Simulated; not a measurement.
**Molecular dynamics of CH₆SZn**

The input (input.yaml):

```yaml
crystal:
  periodic: [false, false, false]
  atoms:
    - { symbol: Zn, position_ang: [0.132189, -0.208547, 0.325888] }
    - { symbol: H, position_ang: [0.8235, -0.174052, 1.926761] }
    - { symbol: C, position_ang: [0.107198, -0.987938, -1.464852] }
    - { symbol: H, position_ang: [0.061946, 0.609772, 2.013752] }
    - { symbol: S, position_ang: [-1.162867, 1.625313, 1.518589] }
    - { symbol: H, position_ang: [-0.884564, -1.424085, -1.665722] }
    - { symbol: H, position_ang: [0.295895, -0.206233, -2.217781] }
    - { symbol: H, position_ang: [0.867272, -1.776081, -1.573213] }
    - { symbol: H, position_ang: [-0.240571, 2.541852, 1.136479] }
basis:
  gaussian: { orbitals: def2-SVP }
hamiltonian:
  xc: b3lyp
  dispersion: d4
md:
  timestep: 0.5
  n_steps: 200
  ensemble: nve
  temperature: 300.0
  initial_velocities: maxwell_boltzmann
  seed: 11955
```

Launched with:

```bash
$ dft run input.yaml --threads 2 --pin off --max-ram 3072MiB --backend cpu --events-out ev --progress --plain --runs-dir out
```

It starts at the highest image of a converged band, a first-order saddle point between two minima.

Output, in part (step lines, the closing report, with atoms numbered from 0):

```
md step     0: t =     0.00 fs  T =   300.0 K  F+E_penalty+E_count = -60379.88512736 eV  E_kin = 0.271446 eV  conserved = -60379.61368136 eV  (26 SCF iters)
[... lines left out ...]
Total energy: -60380.84461382 eV, -2218.9551119513 hartree
Atom 0 at    -0.197085    -0.015378     0.136848 Å, force    -0.083166     0.157170    -0.038477 eV/Å
Atom 1 at     6.539584    -3.131114     4.477141 Å, force    -0.311632     0.562830     0.112396 eV/Å
Atom 2 at     0.682951    -1.375690    -1.159963 Å, force    -0.156332     0.924561     0.673818 eV/Å
Atom 3 at     6.167507    -2.458529     4.612136 Å, force     0.311495    -0.562729    -0.112424 eV/Å
Atom 4 at    -1.163660     1.629676     1.558760 Å, force     0.271338    -1.098845    -0.951913 eV/Å
Atom 5 at     0.461144    -2.410925    -0.913724 Å, force    -0.540557    -0.405791     0.088531 eV/Å
Atom 6 at     0.478498    -1.179829    -2.225887 Å, force    -0.148402     0.045005     0.159713 eV/Å
Atom 7 at     1.764292    -1.313235    -1.006549 Å, force     0.357875     0.314564    -0.018052 eV/Å
Atom 8 at     0.034243     2.017178     2.027875 Å, force     0.299380     0.063236     0.086408 eV/Å
Dipole moment:     0.333128    -0.277509    -0.196762 e Å
```

The steps, from the saved trajectory:

```json
{"time (fs)": "0.0", "T (K)": "300", "potential energy less start (eV)": "0.000", "conserved less start (meV/atom)": "0.00"}
{"time (fs)": "3.0", "T (K)": "212", "potential energy less start (eV)": "0.081", "conserved less start (meV/atom)": "0.07"}
{"time (fs)": "6.0", "T (K)": "169", "potential energy less start (eV)": "0.119", "conserved less start (meV/atom)": "0.05"}
{"time (fs)": "9.0", "T (K)": "182", "potential energy less start (eV)": "0.108", "conserved less start (meV/atom)": "0.08"}
{"time (fs)": "12.0", "T (K)": "289", "potential energy less start (eV)": "0.011", "conserved less start (meV/atom)": "0.03"}
{"time (fs)": "15.0", "T (K)": "329", "potential energy less start (eV)": "-0.026", "conserved less start (meV/atom)": "0.06"}
{"time (fs)": "18.0", "T (K)": "515", "potential energy less start (eV)": "-0.194", "conserved less start (meV/atom)": "0.02"}
{"time (fs)": "21.0", "T (K)": "758", "potential energy less start (eV)": "-0.414", "conserved less start (meV/atom)": "0.06"}
{"time (fs)": "24.0", "T (K)": "1018", "potential energy less start (eV)": "-0.650", "conserved less start (meV/atom)": "-0.06"}
{"time (fs)": "27.0", "T (K)": "1140", "potential energy less start (eV)": "-0.760", "conserved less start (meV/atom)": "-0.06"}
{"time (fs)": "30.0", "T (K)": "1163", "potential energy less start (eV)": "-0.780", "conserved less start (meV/atom)": "0.09"}
{"time (fs)": "33.0", "T (K)": "1233", "potential energy less start (eV)": "-0.844", "conserved less start (meV/atom)": "0.06"}
{"time (fs)": "36.0", "T (K)": "1258", "potential energy less start (eV)": "-0.867", "conserved less start (meV/atom)": "-0.01"}
{"time (fs)": "39.0", "T (K)": "1240", "potential energy less start (eV)": "-0.851", "conserved less start (meV/atom)": "-0.02"}
{"time (fs)": "42.0", "T (K)": "1209", "potential energy less start (eV)": "-0.822", "conserved less start (meV/atom)": "0.06"}
{"time (fs)": "45.0", "T (K)": "1213", "potential energy less start (eV)": "-0.825", "conserved less start (meV/atom)": "0.08"}
{"time (fs)": "48.0", "T (K)": "1179", "potential energy less start (eV)": "-0.795", "conserved less start (meV/atom)": "0.00"}
{"time (fs)": "51.0", "T (K)": "1140", "potential energy less start (eV)": "-0.760", "conserved less start (meV/atom)": "-0.04"}
{"time (fs)": "54.0", "T (K)": "1121", "potential energy less start (eV)": "-0.742", "conserved less start (meV/atom)": "0.03"}
{"time (fs)": "57.0", "T (K)": "1160", "potential energy less start (eV)": "-0.777", "conserved less start (meV/atom)": "0.08"}
{"time (fs)": "60.0", "T (K)": "1151", "potential energy less start (eV)": "-0.769", "conserved less start (meV/atom)": "0.11"}
{"time (fs)": "63.0", "T (K)": "1218", "potential energy less start (eV)": "-0.831", "conserved less start (meV/atom)": "-0.05"}
{"time (fs)": "66.0", "T (K)": "1284", "potential energy less start (eV)": "-0.890", "conserved less start (meV/atom)": "-0.04"}
{"time (fs)": "69.0", "T (K)": "1404", "potential energy less start (eV)": "-0.999", "conserved less start (meV/atom)": "0.00"}
{"time (fs)": "72.0", "T (K)": "1417", "potential energy less start (eV)": "-1.009", "conserved less start (meV/atom)": "0.14"}
{"time (fs)": "75.0", "T (K)": "1458", "potential energy less start (eV)": "-1.047", "conserved less start (meV/atom)": "0.05"}
{"time (fs)": "78.0", "T (K)": "1481", "potential energy less start (eV)": "-1.069", "conserved less start (meV/atom)": "-0.04"}
{"time (fs)": "81.0", "T (K)": "1538", "potential energy less start (eV)": "-1.121", "conserved less start (meV/atom)": "-0.09"}
{"time (fs)": "84.0", "T (K)": "1492", "potential energy less start (eV)": "-1.078", "conserved less start (meV/atom)": "0.07"}
{"time (fs)": "87.0", "T (K)": "1462", "potential energy less start (eV)": "-1.050", "conserved less start (meV/atom)": "0.12"}
{"time (fs)": "90.0", "T (K)": "1444", "potential energy less start (eV)": "-1.035", "conserved less start (meV/atom)": "0.05"}
{"time (fs)": "93.0", "T (K)": "1441", "potential energy less start (eV)": "-1.033", "conserved less start (meV/atom)": "-0.06"}
{"time (fs)": "96.0", "T (K)": "1407", "potential energy less start (eV)": "-1.002", "conserved less start (meV/atom)": "-0.06"}
{"time (fs)": "99.0", "T (K)": "1334", "potential energy less start (eV)": "-0.935", "conserved less start (meV/atom)": "0.09"}
```

The run went to its last step. The conserved energy stayed within 0.14 meV per atom of its start (net change -0.037 meV per atom), so the integration is sound. The kinetic energy rose, since the run started high on the potential surface and went downhill. It ends in pieces (CH4SZn + H2), so much of that is their flight and rotation, not heat. A run of 0.1 ps of so small a system gives no equilibrium averages. The orbitals stay closed-shell, which can raise the energy where a bond breaks towards radicals; this wasn't checked here.

Between its relaxed ends the band would form Zn1–S5, H2–H4 and break Zn1–H2, H4–S5. These pairs go: Zn1–S5 2.54 → 2.38 Å, H2–H4 1.10 → 0.78 Å, Zn1–H2 1.74 → 8.60 Å, H4–S5 1.67 → 8.93 Å. In the last frame they stand as after the step (other bonds may differ from the relaxed reactants and products). Also parted: Zn1–H4 1.88 → 8.16 Å. It ends as CH4SZn + H2. Pairs count as bonded within 1.25 times the sum of covalent radii (0.12 Å more for H–H).

Last frame:

```xyz
9
Properties=species:S:1:pos:R:3
Zn -0.197 -0.015 0.137
H 6.540 -3.131 4.477
C 0.683 -1.376 -1.160
H 6.168 -2.458 4.612
S -1.164 1.630 1.559
H 0.461 -2.411 -0.914
H 0.478 -1.180 -2.226
H 1.764 -1.313 -1.006
H 0.034 2.017 2.028
```

Run time: 2.9 min on 2 threads of AMD EPYC 9R45 96-Core Processor (Zen 5), on a shared host, peak memory 0.21 GiB.
